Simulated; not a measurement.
**Molecular dynamics of CH8ClNSi2**

The input (input.yaml):

```yaml
crystal:
  periodic: [false, false, false]
  atoms:
    - { symbol: "N", position_ang: [-1.111799, 0.860653, -1.029865] }
    - { symbol: C, position_ang: [-0.560117, 0.057208, 0.159288] }
    - { symbol: Si, position_ang: [0.165959, -1.653561, -0.257325] }
    - { symbol: Si, position_ang: [0.602735, 1.211097, 1.104017] }
    - { symbol: Cl, position_ang: [2.211081, 1.714118, -0.176545] }
    - { symbol: H, position_ang: [-0.292774, 0.960969, -1.70121] }
    - { symbol: H, position_ang: [-1.743191, 0.187628, -1.55856] }
    - { symbol: H, position_ang: [-1.424045, -0.103725, 0.831751] }
    - { symbol: H, position_ang: [0.532296, -2.348949, 0.955363] }
    - { symbol: H, position_ang: [1.329851, -1.510266, -1.099585] }
    - { symbol: H, position_ang: [-0.832873, -2.422398, -0.964056] }
    - { symbol: H, position_ang: [1.179934, 0.561752, 2.262958] }
    - { symbol: H, position_ang: [-0.036756, 2.450773, 1.488568] }
basis:
  gaussian: { orbitals: STO-3G }
hamiltonian:
  xc: b3lyp
md:
  timestep: 0.5
  n_steps: 300
  ensemble: nve
  temperature: 500.0
  initial_velocities: maxwell_boltzmann
  seed: 975861
scf:
  lower_state_search: "off"
```

Command:

```bash
$ dft run input.yaml --threads 1 --pin off --max-ram 2048MiB --backend cpu --events-out ev --progress --plain --runs-dir out
```

It starts from a relaxed structure.

Output, in part (step lines, the closing report, with atoms numbered from 0):

```
md step     0: t =     0.00 fs  T =   500.0 K  F+E_penalty+E_count = -30585.09484398 eV  E_kin = 0.710930 eV  conserved = -30584.38391398 eV  (12 SCF iters)
md step     1: t =     0.50 fs  T =   493.8 K  F+E_penalty+E_count = -30585.08588169 eV  E_kin = 0.702061 eV  conserved = -30584.38382070 eV  (18 SCF iters)
md step     2: t =     1.00 fs  T =   476.3 K  F+E_penalty+E_count = -30585.06083321 eV  E_kin = 0.677258 eV  conserved = -30584.38357489 eV  (18 SCF iters)
md step     3: t =     1.50 fs  T =   450.3 K  F+E_penalty+E_count = -30585.02357530 eV  E_kin = 0.640323 eV  conserved = -30584.38325182 eV  (18 SCF iters)
md step     4: t =     2.00 fs  T =   419.4 K  F+E_penalty+E_count = -30584.97924203 eV  E_kin = 0.596309 eV  conserved = -30584.38293315 eV  (17 SCF iters)
md step     5: t =     2.50 fs  T =   387.0 K  F+E_penalty+E_count = -30584.93293717 eV  E_kin = 0.550253 eV  conserved = -30584.38268374 eV  (17 SCF iters)
md step     6: t =     3.00 fs  T =   356.0 K  F+E_penalty+E_count = -30584.88868767 eV  E_kin = 0.506148 eV  conserved = -30584.38253920 eV  (17 SCF iters)
md step     7: t =     3.50 fs  T =   328.0 K  F+E_penalty+E_count = -30584.84886619 eV  E_kin = 0.466363 eV  conserved = -30584.38250364 eV  (18 SCF iters)
[... lines left out ...]
md step   297: t =   148.50 fs  T =   258.2 K  F+E_penalty+E_count = -30584.74968728 eV  E_kin = 0.367156 eV  conserved = -30584.38253154 eV  (18 SCF iters)
md step   298: t =   149.00 fs  T =   277.6 K  F+E_penalty+E_count = -30584.77747977 eV  E_kin = 0.394665 eV  conserved = -30584.38281460 eV  (18 SCF iters)
md step   299: t =   149.50 fs  T =   297.6 K  F+E_penalty+E_count = -30584.80636821 eV  E_kin = 0.423199 eV  conserved = -30584.38316944 eV  (18 SCF iters)
md step   300: t =   150.00 fs  T =   314.6 K  F+E_penalty+E_count = -30584.83081495 eV  E_kin = 0.447345 eV  conserved = -30584.38346966 eV  (18 SCF iters)
Total energy: -30584.83102699 eV, -1123.9718090990 hartree
Atom 0 at    -1.488118     0.818529    -0.764652 Å, force    -0.962017    -0.441997    -1.223112 eV/Å
Atom 1 at    -0.613879     0.048337     0.180558 Å, force     1.124932    -0.836844     0.238597 eV/Å
Atom 2 at     0.363843    -1.551410    -0.383482 Å, force     0.252199     1.535048    -0.015043 eV/Å
Atom 3 at     0.455186     1.421531     0.929652 Å, force     0.912928    -0.887469     0.965078 eV/Å
Atom 4 at     2.350553     1.459072    -0.042119 Å, force    -0.252734     0.096527     0.018855 eV/Å
Atom 5 at    -0.905495     0.915080    -1.650222 Å, force    -0.061965     0.186458    -0.029506 eV/Å
Atom 6 at    -2.219368     0.110543    -1.088829 Å, force    -0.060810     0.273668    -0.061662 eV/Å
Atom 7 at    -1.260985    -0.343678     0.971243 Å, force    -0.358199     0.302393     0.493969 eV/Å
Atom 8 at     1.379584    -1.755799     0.599566 Å, force     0.262608    -0.198849     0.315432 eV/Å
Atom 9 at     1.003201    -1.310420    -1.644001 Å, force     0.063854     0.057809    -0.280404 eV/Å
Atom 10 at    -0.407272    -2.735683    -0.507280 Å, force    -0.667072    -0.427376     0.050000 eV/Å
Atom 11 at     0.748727     1.092463     2.315246 Å, force     0.058459     0.020828    -0.119451 eV/Å
Atom 12 at    -0.063549     2.754683     0.926314 Å, force    -0.312182     0.319803    -0.352754 eV/Å
Dipole moment:    -0.538053    -0.355165     0.060526 e Å
```

The steps, from the saved trajectory:

| time (fs) | T (K) | potential energy less start (eV) | conserved less start (meV/atom) |
| --- | --- | --- | --- |
| 0.0 | 500 | 0.000 | 0.00 |
| 5.0 | 263 | 0.338 | 0.09 |
| 10.0 | 197 | 0.433 | 0.11 |
| 15.0 | 299 | 0.287 | 0.08 |
| 20.0 | 252 | 0.353 | 0.07 |
| 25.0 | 259 | 0.343 | 0.05 |
| 30.0 | 259 | 0.344 | 0.08 |
| 35.0 | 200 | 0.427 | 0.11 |
| 40.0 | 228 | 0.387 | 0.09 |
| 45.0 | 289 | 0.301 | 0.05 |
| 50.0 | 286 | 0.304 | 0.06 |
| 55.0 | 274 | 0.322 | 0.08 |
| 60.0 | 271 | 0.327 | 0.11 |
| 65.0 | 324 | 0.252 | 0.08 |
| 70.0 | 279 | 0.315 | 0.06 |
| 75.0 | 217 | 0.403 | 0.08 |
| 80.0 | 230 | 0.385 | 0.09 |
| 85.0 | 247 | 0.361 | 0.10 |
| 90.0 | 219 | 0.400 | 0.09 |
| 95.0 | 273 | 0.324 | 0.05 |
| 100.0 | 258 | 0.345 | 0.06 |
| 105.0 | 223 | 0.395 | 0.10 |
| 110.0 | 240 | 0.371 | 0.10 |
| 115.0 | 316 | 0.263 | 0.06 |
| 120.0 | 308 | 0.274 | 0.06 |
| 125.0 | 287 | 0.303 | 0.07 |
| 130.0 | 232 | 0.382 | 0.10 |
| 135.0 | 230 | 0.385 | 0.09 |
| 140.0 | 266 | 0.333 | 0.04 |
| 145.0 | 205 | 0.420 | 0.07 |
| 150.0 | 315 | 0.264 | 0.03 |

All steps were run. The conserved energy stayed within 0.13 meV per atom of its start (net change 0.034 meV per atom), so the integration is sound. The temperature averaged 0.50 of the 500 K drawn at the start: a run that starts near a minimum puts about half its kinetic energy into the potential. A run of 0.15 ps of so small a system gives no equilibrium averages. Limits of this set-up: minimal basis.

The same pairs are bonded in the first frame and the last. Pairs count as bonded within 1.25 times the sum of covalent radii (0.12 Å more for H–H).

Last frame:

```xyz
13
Properties=species:S:1:pos:R:3
N -1.488 0.819 -0.765
C -0.614 0.048 0.181
Si 0.364 -1.551 -0.384
Si 0.455 1.421 0.930
Cl 2.351 1.459 -0.042
H -0.905 0.915 -1.650
H -2.219 0.111 -1.089
H -1.261 -0.344 0.971
H 1.380 -1.756 0.600
H 1.003 -1.310 -1.644
H -0.407 -2.736 -0.507
H 0.749 1.093 2.315
H -0.064 2.755 0.926
```

Time of the run: 12 min on 1 thread of Arm Neoverse V1, with other jobs on the host, peak memory 0.1 GiB.
